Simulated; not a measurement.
All-electron atom: Rn XXIII in [Kr] 4d10 4f14 5s2 5p2. All-electron calculation, Dirac Kohn-Sham, Slater X-alpha with alpha = 0.577, spin-unpolarised, spherical densities, finite nucleus; open shells fill j = l - 1/2 first; Fermi nuclear charge, rms radius 5.6915 fm. Program: a radial shooting solver on a logarithmic mesh with Libxc functionals. Some entries of the table are withheld. Estimate them.

orbital,occ.,eigenvalue (hartree),r(max) (bohr)
1s1/2,2,-3626.788,0.009139
2s1/2,2,-675.1579,0.05373
2p1/2,2,(1),0.03893
2p3/2,4,(2),0.04712
3s1/2,2,-179.6120,0.1513
3p1/2,2,-168.4593,0.1405
3p3/2,4,-145.6648,0.1569
3d3/2,4,-127.4095,0.1212
3d5/2,6,-122.6304,0.1257
4s1/2,2,-56.73758,(3)
4p1/2,2,-51.80772,0.3343
4p3/2,4,-46.00310,0.3669
4d3/2,4,-37.97699,0.3557
4d5/2,6,-36.88488,0.3653
4f5/2,6,-26.38360,0.3151
4f7/2,8,-26.11267,0.3193
5s1/2,2,-24.44404,0.6956
5p1/2,2,-22.47805,0.7142
5p3/2,0,-20.88188,0.7720

Answer. 
(1) 2p1/2 eigenvalue (hartree): -650.7225
(2) 2p3/2 eigenvalue (hartree): -550.0077
(3) 4s1/2 r(max) (bohr): 0.3378

Run time: the run behind this needed 0.12 s (wall time) on one thread (processor not recorded).
